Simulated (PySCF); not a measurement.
H$_{3}$Si$_{2}$, charge +1, singlet, geometry from GFN2-xTB (a state made from the parent by changing its charge).

PySCF was given this input:
```python
from pyscf import gto, scf, dft, solvent

mol = gto.M(
    atom='''
Si    1.36798419   -0.02054300   -0.00849289
Si   -1.05322445    0.01581626    0.00653876
H    -1.44968559    1.40690450   -0.24908458
H    -1.46767315   -0.44688665    1.33762460
H    -1.48927766   -0.89384344   -1.06118220
''',
    basis='def2-svpd',
    charge=1,
    verbose=3,
)

mf = dft.RKS(mol)
mf.xc = 'b3lyp'
mf = mf.PCM()
mf.with_solvent.method = 'IEF-PCM'
mf.with_solvent.eps = 35.688
mf.with_solvent.vdw_scale = 1.4
mf.kernel()
mf.analyze()
```

Problem. What nuclear repulsion energy does B3LYP/def2-SVPD, IEF-PCM(acetonitrile) run with PySCF give?

Solution. 65.6294 Eh

Problem. Predict the HOMO-LUMO gap from B3LYP/def2-SVPD, IEF-PCM(acetonitrile).

Solution. 3.10 eV

Problem. What is the computed number of basis functions (B3LYP/def2-SVPD, IEF-PCM(acetonitrile))?

Solution. 72

Problem. What is the computed HOMO energy (B3LYP/def2-SVPD, IEF-PCM(acetonitrile))?

Solution. -8.85 eV

Problem. What is the computed total energy (B3LYP/def2-SVPD, IEF-PCM(acetonitrile))?

Solution. -580.3413 Eh

Problem. Roughly what does it cost on one core?

Solution. very roughly 12 core-seconds.
